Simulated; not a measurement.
C3H6F2Ge (`C=C[CH2][GeH]([F])[F]`), charge 0, multiplicity 1.

(1) Give a relaxed structure at PBE0-D4/def2-TZVP (the Gaussian-basis code of the program). (Best estimate.)

Results:

(1) Computed: 
Z-matrix (Å, degrees):
```
C
C 1 1.489
Ge 1 1.942 2 110.6
H 1 1.093 2 112.1 3 -118.1
H 1 1.093 2 111.9 3 119.9
C 2 1.327 1 124.8 3 -106.3
H 2 1.087 1 116.0 3 71.9
F 3 1.731 1 109.0 2 -173.8
F 3 1.731 1 107.9 2 -61.1
H 3 1.531 1 119.4 2 61.8
H 6 1.086 2 121.7 1 -1.8
H 6 1.083 2 121.3 1 178.8
```
This is one stationary point; other conformers may exist.

Wall-clock time of a run on this molecule: PBE0-D4/def2-TZVP vibrational analysis, 2.4 min. It ran on one NVIDIA H100 GPU, with 3 threads (processor not recorded). Shared GPU; development build.
